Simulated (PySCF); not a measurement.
PySCF input:

```python
from pyscf import gto, scf, mp, cc as ccmod

mol = gto.M(
    atom='''
    Si    0.01529876    0.01273124    0.57681924
    F     1.02401244   -0.69021782   -0.46109671
    F    -1.04781051    0.67041367   -0.43617766
    ''',
    basis='cc-pvdz',
    charge=0,
    spin=0,
    verbose=4,
)

mf = scf.RHF(mol)
mf.conv_tol = 1e-10
mf.max_cycle = 100
mf.kernel()
mp2 = mp.MP2(mf, frozen=7).run()
cc = ccmod.CCSD(mf, frozen=7)
cc.max_cycle = 100
cc.kernel()
et = cc.ccsd_t()
print(f'E(CCSD(T)) = {cc.e_tot + et:.9f}')
```

Problem. What final total energy does it print?

Solution. -488.36919 Eh (CCSD(T)/cc-pVDZ).
